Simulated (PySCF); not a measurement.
## Md⁶⁶⁺: ionisation energy

Md⁶⁶⁺ [Ar] 3d10 4s2 4p5 [4p1/2^2 4p3/2^3, M_J = 3/2] → Md⁶⁷⁺ [Ar] 3d10 4s2 4p4 [4p1/2^2 4p3/2^2, M_J = 2], as a difference of total energies. Calculation: PySCF 2.14, in an uncontracted even-tempered set (15 s from 13 bohr⁻², ratio 2.8; 14 p from 17 bohr⁻², ratio 2.8; 9 d from 29 bohr⁻², ratio 2.8; 4 f from 71 bohr⁻², ratio 3); the two-component X2C-1e Hamiltonian. Correlated levels: [Ne] frozen; the 74 highest virtual spinors dropped. "Screened" scales the spin-orbit matrix elements by Boettger's factors to mimic the two-electron term; Breit and QED terms are absent.

| method | ionisation energy (eV) |
| --- | --- |
| GHF (screened spin-orbit) | 4792.1 |
| GMP2 (screened spin-orbit) | 4793.6 |

Breit and QED terms and the two-electron picture change are absent.

The labels give the starting determinants; with spin-orbit coupling the two ends relaxed to ⟨J²⟩ = 3.75, ⟨L²⟩ = 2.28, ⟨S²⟩ = 1.03 and ⟨J²⟩ = 6.00, ⟨L²⟩ = 3.54, ⟨S²⟩ = 1.60.

For comparison: 4800 ± 40 eV (theoretical estimate listed by NIST; NIST Atomic Spectra Database, ionization energies).
